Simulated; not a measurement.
Q: The mean radii <r> (bohr) of the occupied orbitals of an atom or ion are listed with their occupations. Method: scalar-relativistic Kohn-Sham, LDA (Slater exchange, Perdew-Wang correlation), spin-polarised, spherical densities, point nucleus; computed with a radial shooting solver on a logarithmic mesh with Libxc functionals.

orbital  occ.      <r>
1s up       1  0.01217
1s down     1  0.01217
2s up       1  0.05074
2s down     1  0.05074
2p up       3  0.04829
2p down     3  0.04829
3s up       1   0.1255
3s down     1   0.1255
3p up       3   0.1291
3p down     3   0.1290
4s up       1   0.2389

Name the element and its charge. Open shells, if any, are filled with parallel spins first.

A: Z = 99, einsteinium, charge +80: Es80+ in [Ar] 4s1. The 1s radius gives Z: for a bare nucleus <r> = (2 gamma + 1)/(2Z) with gamma = sqrt(1 - (Z/c)^2), 0.01203 bohr for Z = 99, and screening makes it slightly larger (0.01217 here). The occupations add up to 19, and the charge is Z minus that.

Timing: the run behind this needed 0.14 s on one thread (processor not recorded).
